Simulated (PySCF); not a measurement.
B(F)(OH)2(NH3) (BFH₅NO₂), SMILES N.FB(O)O (of its parts, which are bonded in the computed structure), neutral, multiplicity 1.

Coordinates come from a PBE-D3(BJ)/def2-SVP optimisation. The structure was generated by enumeration; whether it is a known compound was not checked. The values are those of a single conformer.

These are PBE-D3(BJ)/def2-SVP in PySCF values and carry that method's errors.

Frequencies are harmonic and unscaled.

```tsv
mode	ν (cm⁻¹)	IR (km/mol)	moving atoms (share of kinetic energy)
1	70	0.1	H 98 %
2	196	56.5	H 65 %, O 22 %
3	234	9.5	O 45 %, H 23 %, N 16 %, F 14 %
4	293	38.4	H 53 %, O 17 %, N 14 %, F 13 %
5	322	63.4	H 72 %, F 9 %
6	404	6.5	N 36 %, O 23 %, H 19 %, F 17 %
7	424	5.5	O 41 %, F 32 %, H 18 %, B 9 %
8	449	20.7	H 43 %, O 33 %, N 13 %
9	602	171.0	B 44 %, H 20 %, O 18 %, F 14 %
10	735	5.6	H 61 %, N 20 %, F 14 %
11	752	12.9	H 61 %, N 21 %, O 14 %
12	826	127.9	O 56 %, F 18 %, B 18 %
13	948	168.8	H 68 %, O 19 %, B 9 %
14	1044	92.2	H 64 %, B 23 %, O 11 %
15	1196	160.2	H 80 %, N 18 %
16	1216	363.8	B 66 %, H 14 %, O 14 %
17	1276	281.6	B 70 %, O 14 %, H 13 %
18	1552	18.5	H 95 %
19	1559	17.6	H 95 %
20	3383	7.3	H 98 %
21	3515	38.9	H 92 %, N 8 %
22	3524	37.9	H 92 %, N 8 %
23	3764	32.9	H 94 %
24	3778	38.8	H 94 %
```
